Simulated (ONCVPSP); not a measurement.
## Building the ONCV potential for Ge (Z = 32) (PBE, scalar-relativistic).

ONCVPSP 4.0.1 input, shortened (lines: element, Z, core and valence counts, functional; n l f; lmax; l rc ep ncon nbas qcut; lloc lpopt rc5 dvloc0; l nproj debl; icmod fcfact rcfact), PBE, scalar-relativistic:

```
  Ge 32.00    6    2        4      upf
    1    0    2.00
    2    0    2.00
    2    1    6.00
    3    0    2.00
    3    1    6.00
    3    2   10.00
    4    0    2.00
    4    1    2.00
    1
    0    1.30    0.00    4    8    6.20
    1    1.60    0.00    4    7    5.30
    4    5    1.20    2.00
    0    2    1.70
    1    2    2.40
    3    3.25    1.05
```

All-electron outer shells of the reference configuration (PBE, scalar-relativistic, ld1.x):

```
shell  level (eV)  outermost node (bohr)  outermost maximum (bohr)
   3p     -115.62                   0.23                      0.54
   3d      -29.31                      –                      0.50
   4s      -11.73                   0.77                      1.75
   4p       -3.90                   0.82                      2.22
```

**Question.** Does the generator finish with these settings?

**Answer.** No. ONCVPSP 4.0.1 stopped with "optimize: ERROR ps0norm > uunorm, code will stop": the continuity conditions at rc already need more norm inside rc than the all-electron wave has, so norm conservation cannot be met. It happened in the s channel.

Timing: the ONCVPSP run behind this lasted 0.28 s of wall time on one thread (processor not recorded).
